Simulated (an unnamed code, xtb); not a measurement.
System: HCl2 (charge -1, singlet). It need not be the lowest isomer of its formula. 
Geometry from a B3LYP-D3(BJ)/def2-TZVP (unnamed code) optimisation:
SMILES: Cl.[Cl-]
```xyz
3

Cl     0.0000     0.0000    -1.5741
H      0.0000     0.0000     0.0000
Cl     0.0000     0.0000     1.5741
```
Charge -1, spin multiplicity 1.

Harmonic wavenumbers from GFN2-xTB (xtb, at its own minimum), cm⁻¹: 290, 464, 799, 799.

Q: Give the harmonic wavenumbers at B3LYP-D3(BJ)/def2-TZVP (unnamed code, finite differences of forces, unscaled).

A: 326, 789, 834, 834 cm⁻¹. Zero-point energy 4.0 kcal/mol.

Q: From these and the geometry, give the ideal-gas thermochemistry at 298.15 K and 1 atm (rigid rotor, harmonic oscillator).

A: Point group D∞h, rotational symmetry number 2. Rotational constants 2.877, 2.877 GHz. S(trans) 38.73, S(rot) 15.87, S(vib) 1.86, S(elec, spin only) 0.00, S 56.5 cal/(mol K). H(298) - H(0) 2.46 kcal/mol; G - E(el) -10.4 kcal/mol.
